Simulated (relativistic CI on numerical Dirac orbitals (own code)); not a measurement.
What each ingredient does to the levels of Lv XII

Base calculation: Dirac-Coulomb-Breit CI, separate exchange-only KLI orbitals for each configuration, QED by a radiative potential, unscaled Slater integrals.

CI space (outside the closed core [Xe] 4f14 5d10 6s2): 5f14 6p6 6d5, 5f14 6p6 6d4 7s, 5f14 6p6 6d4 6f, 5f14 6p6 6d4 7p, 5f14 6p5 6d6, 5f14 6p6 6d3 7s 7p, 5f14 6p6 6d3 6f 7s, 5f14 6p6 6d4 6g, 5f14 6p6 6d4 5g, 5f14 6p6 6d4 7d, 5f14 6p6 6d4 8s, 5f14 6p6 6d3 5g 7p, 5f14 6p6 6d4 8p, 5f14 6p5 6d5 7s, 5f14 6p6 6d4 7f, 5f13 6p6 6d6, 5f14 6p6 6d4 9p, 5f14 6p6 6d3 7s2, 5f14 6p6 6d2 6f 7s2, 5f14 6p6 6d2 7s2 7p, 5f14 6p6 6d2 6g 7s2, 5f14 6p6 6d2 5g 7s2, 5f14 6p6 6d3 7p2, 5f14 6p6 6d2 7s 7p2, 5f14 6p6 6d2 6f 7p2, 5f14 6p6 6d2 7p3, 5f14 6p6 6d2 6g 7p2, 5f14 6p6 6d2 5g 7p2. Double excitations out of closed p, d and f shells are left out; levels of such configurations are missing from the list, as are those of other unlisted configurations, and high levels can miss mixing partners.

The lowest level and the first level of each name with at least 55 % of one term (blank where a level has no safe partner in the second run):

| Level | Base (cm⁻¹) | Shift (cm⁻¹) |
| --- | --- | --- |
| 5f14 6p6 6d5 4P_5/2 | 0.0 | 0.0 |
| 5f14 6p6 6d5 2D_3/2 | 86828.1 | +37.6 |
| 5f14 6p6 6d5 4D_1/2 | 107762.7 | +54.9 |
| 5f14 6p6 6d5 2I_13/2 | 112863.0 | -16.3 |
| 5f14 6p6 6d5 2G_7/2 | 122209.6 | +50.3 |
| 5f14 6p6 6d5 4F_5/2 | 124279.5 | +29.9 |
| 5f14 6p6 6d5 2G_9/2 | 143131.1 | +34.2 |
| 5f14 6p6 6d5 2P_3/2 | 158214.0 | +99.1 |
| 5f14 6p6 6d4 7s 6D_3/2 | 184477.0 | +3723.0 |
| 5f14 6p6 6d4 7s 6D_5/2 | 200549.3 | +3725.7 |
| 5f14 6p6 6d4 7s 4H_11/2 | 255284.6 | +3738.8 |
| 5f14 6p6 6d4 7s 4H_13/2 | 261288.6 | +3744.9 |
| 5f14 6p6 6d4 7s 4D_1/2 | 270676.7 | +3716.2 |

At this charge energies of transitions that change n are usually good to better than 1 %, and those within a shell (Δn = 0) to a few per cent. Terms inside the open d or f shell come out 10 to 20 % too wide with unscaled integrals. Levels and lines within the n = 5 or 6 shells can be off by up to 10 % or somewhat more, and those that change n by about 2 %, since core polarisation is missing.

Q: One thing was changed in a second run, which moved the levels as shown. Which?
A. QED terms removed
B. only the first 3 configurations
C. P86 correlation estimate
D. Breit term removed
E. configuration mixing switched off
F. only the first configuration

A: C. P86 correlation estimate. A correlation estimate moves all levels of a configuration together before mixing; mixed levels move by a weighted share.

LS names give the leading component of a level, which can be under half, so a name can repeat, a term be missing and a line seem to break the LS rules.

Two timed runs behind this took 12 s of wall time each, on one thread of Arm Neoverse V2. The hosts were shared, so the times are rough.
